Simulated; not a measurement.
Ionisation of the mendelevium ion Md66+, [Ar] 3d10 4s2 4p5, to [Ar] 3d10 4s2 4p4 as the strength of local exchange is varied. All-electron calculation, scalar-relativistic Kohn-Sham, Slater X-alpha exchange (alpha = 2/3 is LDA exchange), no correlation, spin-polarised, spherical densities, point nucleus; open shells are filled with parallel spins first (spin-orbit coupling, left out, can overturn this in heavy ions). Program: a radial shooting solver on a logarithmic mesh with Libxc functionals.

alpha  E(Md66+) (hartree)  exchange (hartree)  IE (eV)  -e of the level emptied (eV)  <r> of it (bohr)
0.554         -31750.4598           -305.3143   4911.4                   4873.4 (4p)            0.2669
0.634         -31795.1988           -349.7709   4925.2                   4887.6 (4p)            0.2664
0.656         -31807.5104           -362.0128   4929.1                   4891.5 (4p)            0.2663
0.667         -31813.6676           -368.1363   4931.0                   4893.4 (4p)            0.2663
0.812         -31894.9146           -449.0204   4956.1                   4919.3 (4p)            0.2655
0.824         -31901.6456           -455.7279   4958.2                   4921.4 (4p)            0.2654
0.892         -31939.8079           -493.7769   4970.0                   4933.6 (4p)            0.2650

NIST Atomic Spectra Database: 4800 +/- 40 eV (theoretical). The central value is not met in this range of alpha. Open shells are spherical and high-spin; term and fine-structure splittings are not resolved. Spin-orbit splitting is averaged out at the scalar-relativistic level.

Timing: 14 timed runs behind this took 0.26 to 0.34 s of wall time each (median 0.3 s), on one thread (processor not recorded).
